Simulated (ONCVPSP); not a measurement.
Building the ONCV potential for U (Z = 92) (PBEsol, scalar-relativistic).

ONCVPSP 4.0.1 was run on this input:

```
# ATOM AND REFERENCE CONFIGURATION
# atsym  z   nc   nv     iexc    psfile
  U 92.00   13    6  -116133      upf
#
#   n    l    f
    1    0    2.00
    2    0    2.00
    2    1    6.00
    3    0    2.00
    3    1    6.00
    3    2   10.00
    4    0    2.00
    4    1    6.00
    4    2   10.00
    4    3   14.00
    5    0    2.00
    5    1    6.00
    5    2   10.00
    5    3    3.00
    6    0    2.00
    6    1    6.00
    6    2    1.00
    7    0    1.50
    7    1    0.50
#
# PSEUDOPOTENTIAL AND OPTIMIZATION
# lmax
    3
#
#   l,   rc,      ep,       ncon, nbas, qcut
    0    2.50    0.00    4    7    3.70
    1    2.95    0.00    3    6    5.10
    2    3.20    0.00    3    8    5.20
    3    1.40    0.00    3    6    6.90
#
# LOCAL POTENTIAL
# lloc, lpopt,  rc(5),   dvloc0
    3    5    1.40    0.00
#
# VANDERBILT-KLEINMAN-BYLANDER PROJECTORs
# l, nproj, debl
    0    2    3.70
    1    2    1.70
    2    2    1.20
    3    0    0.50
#
# MODEL CORE CHARGE
# icmod, fcfact, rcfact
    4    0.35    0.00
#
# LOG DERIVATIVE ANALYSIS
# epsh1, epsh2, depsh
   -3.00    5.00    0.02
#
# OUTPUT GRID
# rlmax, drl
    6.00    0.01
#
# TEST CONFIGURATIONS
# ncnf
    4
# nvcnf
#   n    l    f
    6
    5    3    3.00
    6    0    2.00
    6    1    6.00
    6    2    1.00
    7    0    2.00
    7    1    0.00
#
    6
    5    3    3.00
    6    0    2.00
    6    1    6.00
    6    2    1.00
    7    0    1.00
    7    1    0.00
#
    6
    5    3    3.00
    6    0    2.00
    6    1    6.00
    6    2    1.00
    7    0    0.00
    7    1    0.00
#
    6
    5    3    3.00
    6    0    2.00
    6    1    6.00
    6    2    1.50
    7    0    1.50
    7    1    0.00
#
```

Command:

```bash
oncvpsp.x < U.dat > U.out
```

Output (shortened: citation, most of the input echo, consistency checks and plot data are left out):

```
ONCVPSP  (Optimized Norm-Conservinng Vanderbilt PSeudopotential)
scalar-relativistic version 4.0.1

#   n    l    f        energy (Ha)
    1    0    2.00    -4.2656470E+03
    2    0    2.00    -7.9759661E+02
    2    1    6.00    -6.6224566E+02
    3    0    2.00    -2.0139124E+02
    3    1    6.00    -1.6384173E+02
    3    2   10.00    -1.3137244E+02
    4    0    2.00    -5.1326833E+01
    4    1    6.00    -3.9067689E+01
    4    2   10.00    -2.6767559E+01
    4    3   14.00    -1.3726432E+01
    5    0    2.00    -1.1427956E+01
    5    1    6.00    -7.6380907E+00
    5    2   10.00    -3.6619919E+00
    5    3    3.00    -1.4959348E-01
    6    0    2.00    -1.7875678E+00
    6    1    6.00    -8.8112988E-01
    6    2    1.00    -1.0670568E-01
    7    0    1.50    -1.7326219E-01
    7    1    0.50    -5.4478117E-02

Reference configufation results
  iterations    28
  all-electron total energy (Ha)   -2.79721691D+04

Begin loop to  construct optimized pseudo wave functions
and semi-local pseudopoentials for all angular momenta

Calculating optimized projector #   1

 for l=   0

    Fraction of norm inside rc  0.972216
    Optimizing pswf for qcut=   3.70 a_B^-1,  ecut=   6.83 Ha
    Residual kinetic energy error=  3.63D-04 Ha

    Energy error per electron        Cutoff
         Ha          eV             Ha
         0.01000     0.27211        2.42
         0.00100     0.02721        5.71
         0.00010     0.00272       16.13
         0.00001     0.00027       21.46

Calculating optimized projector #   2

 for l=   0

    Fraction of norm inside rc  0.102098
    Optimizing pswf for qcut=   3.70 a_B^-1,  ecut=   6.83 Ha
    Residual kinetic energy error=  6.34D-04 Ha

    Energy error per electron        Cutoff
         Ha          eV             Ha
         0.01000     0.27211        2.22
         0.00100     0.02721        6.33
         0.00010     0.00272       16.25
         0.00001     0.00027       26.10

Calculating optimized projector #   1

 for l=   1

    Fraction of norm inside rc  0.952195
    Optimizing pswf for qcut=   5.11 a_B^-1,  ecut=  13.04 Ha
    Residual kinetic energy error=  9.02D-08 Ha

    Energy error per electron        Cutoff
         Ha          eV             Ha
         0.01000     0.27211        3.52
         0.00100     0.02721        4.76
         0.00010     0.00272        8.06
         0.00001     0.00027       10.27

Calculating optimized projector #   2

 for l=   1

    Fraction of norm inside rc  0.046939
    Optimizing pswf for qcut=   5.11 a_B^-1,  ecut=  13.04 Ha
    Residual kinetic energy error=  2.77D-08 Ha

    Energy error per electron        Cutoff
         Ha          eV             Ha
         0.01000     0.27211        2.44
         0.00100     0.02721        3.70
         0.00010     0.00272        5.66
         0.00001     0.00027        9.23

   Wellstate for l =  2  n =  8
     eigenvalue =   1.0933
     asymptotic potential =   1.5933
     half-point radius =  5.9804

Calculating optimized projector #   1

 for l=   2

    Fraction of norm inside rc  0.581015
    Optimizing pswf for qcut=   5.19 a_B^-1,  ecut=  13.49 Ha
    Residual kinetic energy error=  2.25D-09 Ha

    Energy error per electron        Cutoff
         Ha          eV             Ha
         0.01000     0.27211        3.40
         0.00100     0.02721        4.77
         0.00010     0.00272        5.95
         0.00001     0.00027        6.97

Calculating optimized projector #   2

 for l=   2

    Fraction of norm inside rc  0.196001
    Optimizing pswf for qcut=   5.19 a_B^-1,  ecut=  13.49 Ha
    Residual kinetic energy error=  3.01D-08 Ha

    Energy error per electron        Cutoff
         Ha          eV             Ha
         0.01000     0.27211        4.21
         0.00100     0.02721        5.55
         0.00010     0.00272        7.09
         0.00001     0.00027        9.63

Calculating optimized projector #   1

 for l=   3

    Fraction of norm inside rc  0.546568
    Optimizing pswf for qcut=   6.90 a_B^-1,  ecut=  23.81 Ha
    Residual kinetic energy error=  6.47D-02 Ha

    Energy error per electron        Cutoff
         Ha          eV             Ha
         0.01000     0.27211       64.93
         0.00100     0.02721      104.34

Construct Vanderbilt / Kleinmman-Bylander projectors

B matrix Hermiticity error, ll=   0
   1   2    1.5886E-04

  Orthonormal projector coefficients  1.2111E+01  2.0948E+00

B matrix Hermiticity error, ll=   1
   1   2    4.1841E-05

  Orthonormal projector coefficients  8.6751E+00  9.0194E-01

B matrix Hermiticity error, ll=   2
   1   2   -6.4488E-05

  Orthonormal projector coefficients  6.5876E+00  3.8289E-01

Model core correction analysis
  based on d2Exc/dn_idn_j

d2excae - all-electron derivatives

   -1.467384D-02   -1.579842D-02   -1.284996D-02   -5.764743D-03
   -3.098619D-03   -1.085313D-03
   -1.579815D-02   -2.225333D-02   -1.789460D-02   -5.098191D-03
   -1.560819D-03   -7.743198D-04
   -1.284968D-02   -1.789457D-02   -1.959232D-02   -9.875655D-03
   -3.455085D-03   -9.053431D-04
   -5.764338D-03   -5.098120D-03   -9.875412D-03   -1.692066D-02
   -1.659020D-02   -9.201481D-03
   -3.097925D-03   -1.560704D-03   -3.454491D-03   -1.658585D-02
   -2.317936D-02   -1.666026D-02
   -1.084701D-03   -7.743362D-04   -9.051728D-04   -9.191461D-03
   -1.664733D-02   -2.655797D-02

d2excps - pseudofunction derivatives with no core correction

   -3.034827D-02   -2.770628D-02   -2.032112D-02   -6.953845D-03
   -3.980913D-03   -1.567581D-03
   -2.770750D-02   -3.389023D-02   -2.112622D-02   -5.839087D-03
   -2.928859D-03   -1.014776D-03
   -2.032160D-02   -2.112678D-02   -2.113756D-02   -1.028365D-02
   -3.809104D-03   -1.035257D-03
   -6.953558D-03   -5.839051D-03   -1.028340D-02   -1.693630D-02
   -1.661546D-02   -9.235920D-03
   -3.980358D-03   -2.929824D-03   -3.808506D-03   -1.661112D-02
   -2.331886D-02   -1.668490D-02
   -1.567027D-03   -1.014841D-03   -1.035091D-03   -9.225901D-03
   -1.667197D-02   -2.656725D-02

rms 2nd derivative error    4.743747E-03

rmatch, rhocmatch    1.2292    4.7027

Coarse scan for minimum error
  matrix elements: rms 2nd-derivative errors (mHa)
  column index : amplitude prefactor to rhocmatch
  row index : scale prefactor to rmatch

         1.500  2.000  2.500  3.000  3.500  4.000  4.500  5.000  5.500  6.000

  1.0    3.814  3.611  3.438  3.289  3.158  3.041  2.935  2.838  2.748  2.665
  1.1    3.555  3.295  3.075  2.884  2.715  2.565  2.430  2.307  2.195  2.092
  1.2    3.280  2.966  2.700  2.471  2.273  2.099  1.946  1.811  1.693  1.589
  1.3    3.000  2.636  2.334  2.081  1.868  1.692  1.547  1.431  1.343  1.280
  1.4    2.725  2.323  2.001  1.747  1.554  1.415  1.328  1.285  1.281  1.307
  1.5    2.466  2.045  1.733  1.520  1.396  1.351  1.368  1.430  1.520  1.626
  1.6    2.235  1.824  1.566  1.445  1.437  1.508  1.626  1.769  1.921  2.075
  1.7    2.044  1.684  1.526  1.532  1.642  1.807  1.994  2.185  2.373  2.553
  1.8    1.907  1.639  1.612  1.739  1.940  2.166  2.394  2.614  2.822  3.017
  1.9    1.833  1.688  1.791  2.014  2.275  2.539  2.792  3.029  3.249  3.452

Nelder-Mead iteration
 converged in  28 steps
amplitude prefactor, scale prefactor
   28.6759    1.0279

Optimized Teter model core charge

d2excps - pseudofunction derivatives with core correction

   -1.719656D-02   -1.646935D-02   -1.510221D-02   -6.478046D-03
   -2.978062D-03   -1.192533D-03
   -1.646928D-02   -1.761999D-02   -1.616175D-02   -5.484865D-03
   -1.254757D-03   -6.485973D-04
   -1.510197D-02   -1.616158D-02   -1.911572D-02   -1.018866D-02
   -3.338776D-03   -8.765508D-04
   -6.477661D-03   -5.484809D-03   -1.018842D-02   -1.697500D-02
   -1.657567D-02   -9.221785D-03
   -2.977359D-03   -1.254622D-03   -3.338173D-03   -1.657133D-02
   -2.314302D-02   -1.665143D-02
   -1.191925D-03   -6.486000D-04   -8.763791D-04   -9.211767D-03
   -1.663850D-02   -2.655593D-02

rms 2nd derivative error    1.141748E-03

Pseudoatom total energy  -52.339301

Diagnostic tests using Vanderbilt-Kleinman-Bylander pseudopotentials
  1 or more projectors used as specified by nproj input data

   l    rcore       rmatch      e in        delta e   norm test  slope test

   0   2.5048409   2.5808933  -1.7875678   0.0000011   1.0001620   1.0001526
   0   2.5048409   2.5808933  -0.1732622   0.0000010   1.0000226   1.0000181

   1   2.9615809   3.0515010  -0.8811299  -0.0000017   1.0000377   1.0000348
   1   2.9615809   3.0515010  -0.0544781   0.0000010   1.0000246   1.0000107

   2   3.2010861   3.2982780  -0.1067057  -0.0000002   1.0000247   1.0000251
   2   3.2010861   3.2982780   1.0932943   0.0000152   1.0001350   1.0001350

   3   1.4020904   1.4446609  -0.1495935  -0.0001832   0.9998917   0.9992946

 Testing for bound ghosts
   n   l    E NL Schr. Eq   E Basis Diag.   E Cutoff

       0                       -6.209837     30.48  WARNING - GHOST(-)
   1   0       -1.787567       -1.774384     30.48
   2   0       -0.173261       -0.161426     30.48

   2   1       -0.881132       -0.864175     17.88
       1                       -0.626633     17.88  WARNING - GHOST(-)
   3   1       -0.054477       -0.031941     17.88

   3   2       -0.106706       -0.104609     33.59

 Testing for highly-localized positive-energy ghosts
       l    <radius>/rc     E Basis Diag.   E Cutoff

       2        0.866264        3.304262     33.59  WARNING - GHOST(+)

Test configuration 0

   n   l     f        eae           eps        diff
   1   0  2.0000-4265.64701059
   2   0  2.0000 -797.59661153
   2   1  6.0000 -662.24565565
   3   0  2.0000 -201.39123703
   3   1  6.0000 -163.84172670
   3   2 10.0000 -131.37243865
   4   0  2.0000  -51.32683285
   4   1  6.0000  -39.06768935
   4   2 10.0000  -26.76755891
   4   3 14.0000  -13.72643207
   5   0  2.0000  -11.42795637
   5   1  6.0000   -7.63809074
   5   2 10.0000   -3.66199186
   5   3  3.0000   -0.14959348   -0.14977668   -1.83D-04
   6   0  2.0000   -1.78756780   -1.78756670    1.10D-06
   6   1  6.0000   -0.88112988   -0.88113157   -1.69D-06
   6   2  1.0000   -0.10670568   -0.10670588   -1.94D-07
   7   0  1.5000   -0.17326219   -0.17326114    1.04D-06
   7   1  0.5000   -0.05447812   -0.05447715    9.70D-07

    Total energies and differences
      AE_ref= -2.79721691D+04  AE_tst= -2.79721691D+04  dif=  0.00D+00
      PS_ref= -5.23393006D+01  PS_tst= -5.23393006D+01  dif=  1.02D-12
      PSP excitation error= -1.02D-12

Test configuration 1

   n   l     f        eae           eps        diff
   1   0  2.0000-4265.62058455
   2   0  2.0000 -797.57042949
   2   1  6.0000 -662.21947878
   3   0  2.0000 -201.36514477
   3   1  6.0000 -163.81563523
   3   2 10.0000 -131.34634962
   4   0  2.0000  -51.30068439
   4   1  6.0000  -39.04153869
   4   2 10.0000  -26.74141225
   4   3 14.0000  -13.70029885
   5   0  2.0000  -11.40180278
   5   1  6.0000   -7.61192211
   5   2 10.0000   -3.63578597
   5   3  3.0000   -0.12358860   -0.12367681   -8.82D-05
   6   0  2.0000   -1.76086273   -1.76066897    1.94D-04
   6   1  6.0000   -0.85468467   -0.85477387   -8.92D-05
   6   2  1.0000   -0.08628053   -0.08631892   -3.84D-05
   7   0  2.0000   -0.15679805   -0.15677383    2.42D-05

    Total energies and differences
      AE_ref= -2.79721691D+04  AE_tst= -2.79722276D+04  dif= -5.85D-02
      PS_ref= -5.23393006D+01  PS_tst= -5.23978344D+01  dif= -5.85D-02
      PSP excitation error=  2.12D-05

Test configuration 2

   n   l     f        eae           eps        diff
   1   0  2.0000-4265.84484760
   2   0  2.0000 -797.79372118
   2   1  6.0000 -662.44279156
   3   0  2.0000 -201.58805245
   3   1  6.0000 -164.03854438
   3   2 10.0000 -131.56924097
   4   0  2.0000  -51.52368708
   4   1  6.0000  -39.26454471
   4   2 10.0000  -26.96440033
   4   3 14.0000  -13.92324456
   5   0  2.0000  -11.62472099
   5   1  6.0000   -7.83488017
   5   2 10.0000   -3.85881061
   5   3  3.0000   -0.34602855   -0.34648404   -4.55D-04
   6   0  2.0000   -1.98484452   -1.98524065   -3.96D-04
   6   1  6.0000   -1.07845696   -1.07846002   -3.06D-06
   6   2  1.0000   -0.29054980   -0.29047422    7.56D-05
   7   0  1.0000   -0.34268850   -0.34272262   -3.41D-05

    Total energies and differences
      AE_ref= -2.79721691D+04  AE_tst= -2.79719797D+04  dif=  1.89D-01
      PS_ref= -5.23393006D+01  PS_tst= -5.21497914D+01  dif=  1.90D-01
      PSP excitation error= -1.18D-04

Test configuration 3

   n   l     f        eae           eps        diff
   1   0  2.0000-4266.10411600
   2   0  2.0000 -798.05164895
   2   1  6.0000 -662.70074455
   3   0  2.0000 -201.84534402
   3   1  6.0000 -164.29583469
   3   2 10.0000 -131.82652323
   4   0  2.0000  -51.78105241
   4   1  6.0000  -39.52190531
   4   2 10.0000  -27.22173119
   4   3 14.0000  -14.18050880
   5   0  2.0000  -11.88179683
   5   1  6.0000   -8.09196070
   5   2 10.0000   -4.11590916
   5   3  3.0000   -0.60116752   -0.60219127   -1.02D-03
   6   0  2.0000   -2.24256016   -2.24389632   -1.34D-03
   6   1  6.0000   -1.33422409   -1.33419919    2.49D-05
   6   2  1.0000   -0.52032142   -0.52012025    2.01D-04

    Total energies and differences
      AE_ref= -2.79721691D+04  AE_tst= -2.79715374D+04  dif=  6.32D-01
      PS_ref= -5.23393006D+01  PS_tst= -5.17072535D+01  dif=  6.32D-01
      PSP excitation error= -4.45D-04

Test configuration 4

   n   l     f        eae           eps        diff
   1   0  2.0000-4265.60559756
   2   0  2.0000 -797.55467097
   2   1  6.0000 -662.20371856
   3   0  2.0000 -201.34972370
   3   1  6.0000 -163.80021862
   3   2 10.0000 -131.33084573
   4   0  2.0000  -51.28531399
   4   1  6.0000  -39.02615753
   4   2 10.0000  -26.72600983
   4   3 14.0000  -13.68492906
   5   0  2.0000  -11.38634145
   5   1  6.0000   -7.59636155
   5   2 10.0000   -3.61990175
   5   3  3.0000   -0.10811442   -0.10853242   -4.18D-04
   6   0  2.0000   -1.74424572   -1.74506613   -8.20D-04
   6   1  6.0000   -0.83952165   -0.83969958   -1.78D-04
   6   2  1.5000   -0.07733835   -0.07722684    1.12D-04
   7   0  1.5000   -0.15053183   -0.15059050   -5.87D-05

    Total energies and differences
      AE_ref= -2.79721691D+04  AE_tst= -2.79721917D+04  dif= -2.26D-02
      PS_ref= -5.23393006D+01  PS_tst= -5.23618608D+01  dif= -2.26D-02
      PSP excitation error= -5.06D-05
```

Note: ghosts flagged at negative energy: s at -169.0 eV, p at -17.1 eV; GHOST(+) flagged for d at 89.9 eV. A true bound ghost makes a file unfit for plane-wave use.

The run took about 12 s on one core of a shared server CPU.
